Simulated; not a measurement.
Md4+, 97 electrons, occupied as [Rn] 5f11. Method: Dirac Kohn-Sham, LDA (Slater exchange, VWN5 correlation), spin-unpolarised, spherical densities, finite nucleus; open shells are shared between the two j in proportion to 2j + 1; Fermi nuclear charge, rms radius 5.89 fm (estimated from 0.836 A^(1/3) + 0.57 fm); computed with a radial shooting solver on a logarithmic mesh with Libxc functionals.

Normalised radial functions P(r) = r R(r) (large component), r in bohr:

r,6p3/2
0.001226,0.0026
0.001661,0.0045
0.002251,0.0077
0.003051,0.0131
0.004102,0.0214
0.005559,0.0349
0.007534,0.0552
0.01021,0.0839
0.01384,0.1204
0.01861,0.1579
0.02521,0.1833
0.03417,0.1689
0.04631,0.0852
0.06227,-0.0645
0.08439,-0.2185
0.1144,-0.2274
0.155,0.0023
0.2101,0.2999
0.2824,0.2823
0.3828,-0.1563
0.5188,-0.5054
0.7031,-0.2068
0.9452,0.4898
1.281,0.9383
1.736,0.8311
2.353,0.4378
3.189,0.1322
4.287,0.0212
5.811,0.0013

6p3/2: eigenvalue -64.757 eV, 4 radial nodes at r = 0.0554, 0.155, 0.349, 0.772 bohr, <r> = 1.55 bohr, 90 % of the charge inside 2.22 bohr.

Timing: the calculation behind this took 0.27 s of wall time on one thread of Intel Xeon Platinum 8488C. The host was shared with other jobs, which can slow a run.
